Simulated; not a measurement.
Input file:

```yaml
crystal:
  periodic: [false, false, false]
  atoms:
    - { symbol: Al, position_ang: [0.5822, -0.4081, 0.1023] }
    - { symbol: O, position_ang: [0.0944, 1.6652, -0.3691] }
    - { symbol: O, position_ang: [0.8508, -0.5552, 1.7038] }
    - { symbol: O, position_ang: [1.2925, -0.9769, -1.2575] }
    - { symbol: H, position_ang: [-1.0383, 1.0938, -0.4359] }
    - { symbol: Se, position_ang: [-2.2023, -0.5171, -0.2977] }
    - { symbol: H, position_ang: [0.2904, 1.9594, -1.258] }
    - { symbol: H, position_ang: [0.911, -0.4814, 2.6429] }
    - { symbol: H, position_ang: [1.6896, -1.524, -1.9183] }
    - { symbol: H, position_ang: [-2.4704, -0.2557, 1.0874] }
basis:
  gaussian: { orbitals: def2-SVP }
hamiltonian:
  xc: hf
relax:
  f_tol: 0.15
  max_steps: 25
  restrain:
    - { distance: [0, 5], at: 2.41, k: 30.0 }
    - { distance: [4, 1], at: 0.97, k: 30.0 }
    - { distance: [0, 1], at: 3.17, k: 30.0 }
    - { distance: [4, 5], at: 2.81, k: 30.0 }
```

Run as:

```bash
$ dft run input.yaml --threads 2 --pin off --max-ram 3072MiB --backend cpu --events-out ev --progress --plain --runs-dir out
```

Hardware: 2 threads of Intel(R) Xeon(R) Platinum 8488C (Sapphire Rapids), on a shared host.

Q: Roughly how long does this run take, and how much memory?

A: 28 s, with a peak of 0.27 GiB, for 17 ionic steps.
